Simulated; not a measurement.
Reaction (formal exchange of groups at the Al–S bond): `C[S][Al]([OH])[SiH3]` + `OC(O)=S` → `[OH][Al]([OH])[SiH3]` + `CSC(O)=S`

Gas-phase electronic energies from the program, PBE0-D4/def2-TZVP geometries. CCSD(T)/CBS adds triple-zeta CCSD(T) − MP2 to the extrapolated MP2 energy (def2 sets, frozen cores). Functionals use def2-TZVPP. B3LYP here is the variant with VWN-RPA as its local correlation; programs differ in this. One conformer a species, not always the lowest.

`C[S][Al]([OH])[SiH3]`:

```xyz
12

C    -0.686   -1.820   -1.015
S    -0.004   -1.981    0.667
Al    0.500    0.084    1.144
O     1.208    0.432    2.643
Si    0.084    1.926   -0.406
H    -1.659   -2.309   -1.039
H    -0.017   -2.309   -1.721
H    -0.814   -0.778   -1.310
H     1.417   -0.219    3.311
H     0.347    3.248    0.225
H    -1.328    1.917   -0.887
H     0.952    1.809   -1.613
```

`OC(O)=S`:

Z-matrix (Å, degrees):
```
C
O 1 1.320
S 1 1.626 2 124.4
O 1 1.335 2 110.7 3 -180.0
H 2 0.968 1 109.2 3 -180.0
H 4 0.966 1 106.9 2 -180.0
```

`[OH][Al]([OH])[SiH3]`:

Z-matrix (Å, degrees):
```
Si
Al 1 2.432
H 1 1.488 2 111.7
H 1 1.489 2 111.1 3 -120.9
H 1 1.490 2 110.5 3 120.0
O 2 1.694 1 117.7 3 166.6
O 2 1.694 1 118.6 3 -13.9
H 6 0.955 2 126.9 1 179.1
H 7 0.955 2 126.6 1 -179.2
```

`CSC(O)=S`:

Cartesian coordinates in Å:
```
C -1.259 -0.867 -0.041
S -0.399 0.471 0.772
C 1.087 0.578 -0.144
O 1.887 1.544 0.318
S 1.512 -0.344 -1.407
H -0.672 -1.782 0.025
H -2.204 -0.981 0.491
H -1.437 -0.617 -1.085
H 1.484 1.996 1.073
```

Question: Is it downhill or uphill in electronic energy at CCSD(T)/CBS, and by how much? (An estimate is asked.)

Answer: Computed: Downhill: ΔE = -30.8 kJ/mol.

Question: What do these levels give: PBE0-D4, B3LYP-D4, PBE, r2SCAN, B3LYP, HF/def2-TZVPP, MP2/def2-TZVPP, CCSD(T)/def2-TZVPP, HF/def2-QZVPP, HF/CBS(def2), MP2/CBS(def2), CCSD/CBS(def2)? (Best estimate.)

Answer: the program gave: PBE0-D4 -15.7, B3LYP-D4 -28.5, PBE -22.5, r2SCAN -25.2, B3LYP -27.2, HF/def2-TZVPP -3.4, MP2/def2-TZVPP -36.8, CCSD(T)/def2-TZVPP -25.9, HF/def2-QZVPP -5.5, HF/CBS(def2) -5.8, MP2/CBS(def2) -41.7, CCSD/CBS(def2) -27.1 kJ/mol.

Largest T1 diagnostic among the species: 0.016.

In def2-TZVPP, CCSD(T) changes the Hartree–Fock value by −22.5 kJ/mol (the triples alone add −3.7 kJ/mol) and MP2 changes it by −33.4 kJ/mol. From PBE to PBE0 (25 % exact exchange), in def2-TZVPP and without D4, ΔE moves by +7.1 kJ/mol.

Wall-clock times of runs on species here (6 to 12 atoms): PBE0-D4/def2-TZVPP single point (4 runs), 1.2 to 3.9 s each on 2 to 4 threads; B3LYP-D4/def2-TZVPP single point (4 runs), 1.5 to 6 s each on 2 to 4 threads; MP2/def2-QZVPP single point (4 runs), 7 to 25 s each on 2 to 4 threads; PBE0-D4/def2-TZVP relaxation (4 runs), 9 to 25 s each on 2 to 4 threads; CCSD(T)/def2-TZVPP single point (4 runs), 15 s to 3.1 min each on 2 to 4 threads; PBE0-D4/def2-TZVP vibrational analysis (2 runs), 34 s to 2.3 min each on 2 threads. They ran on various AMD EPYC, Arm Neoverse and Intel Xeon processors. The hosts were shared, and the program was a development build.
